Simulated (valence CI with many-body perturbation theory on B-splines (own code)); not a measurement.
Values are calculated unless marked as measured or tabulated.
**Sensitivity of CI+MBPT for Bh XCIV**

Method: valence CI with perturbative core correlation (CI+MBPT): four valence electrons over a frozen Dirac-Fock core [Ne], a basis of 6 s, 6 p, 5 d, 3 f, 1 g functions for each j, with the one-electron correlation potential Σ1, the two-electron term Σ2, the three-electron term Σ3, Breit, model QED; selected CI, second order for the rest, scaled by the run's own slope (own B-spline code, finite nucleus).

No measured spectrum was set against this ion. As an estimate, large intervals hold to a few tenths of a per cent, small ones and those within an open d or f shell to about a per cent.

The reference run has the lowest level (3s^2 3p1/2^2) J=0 and an ionisation energy of 17022.2 eV. Its largest variational space holds 9999 state functions.

Levels are named by their leading jj configuration (3d3/2^4 stands for four electrons in 3d with j = 3/2), which in mixed levels can hold well under half, so a name can repeat and another be missing.

Changed runs:
A. scale of Σ1 1 → 0; scale of Σ2 1 → 0; three-electron term on → off
B. scale of Σ1 1 → 0
C. highest l with Σ1, explicit Σ2 and valence Breit (higher l get mean screening factors) 3 → 2
D. box radius (bohr) 0.89668 → 0.4 (bad on purpose)

Excitation energies of the reference run in × 10³ cm⁻¹, and shifts in cm⁻¹:

```
                 Level  Reference      A      B       C       D
(3s^2 3p1/2 3p3/2) J=1      18557  -8452  -5026     -90   +1184
(3s^2 3p1/2 3p3/2) J=2      18658  -7961  -5016     -57   +1170
(3s 3p1/2^2 3p3/2) J=2      21100  -4048  -1372     -91   +1136
(3s 3p1/2^2 3p3/2) J=1      21363  -1900  -1489     +90    +943
(3s^2 3p1/2 3d3/2) J=2      21395  -1481  -1756     +94    +357
(3s^2 3p1/2 3d3/2) J=1      22113  +6942  -1655    +315    +677
(3s 3p1/2^2 3d3/2) J=1      24008  +3915  +1900    +319    +367
(3s 3p1/2^2 3d3/2) J=2      24113  +4504  +1896    +282    +356
(3s^2 3p1/2 3d5/2) J=2      25231  -1442  -4982    +234    +653
(3s^2 3p1/2 3d5/2) J=3      25268  -2112  -5000    +153    +645
(3s 3p1/2^2 3d5/2) J=3      27784  +3340  -1314    +152    +650
(3s 3p1/2^2 3d5/2) J=2      27982  +4046  -1312    +330    +679
Ionisation energy (eV)    17022.2   -1.8   -1.6  -0.023  -0.033
```

Time and hardware: 5 timed runs behind this took 8.6 to 10 s of wall time each (median 9.6 s), on one thread of Intel Xeon 6975P-C (Granite Rapids). The hosts were shared with other jobs, which can slow a run.
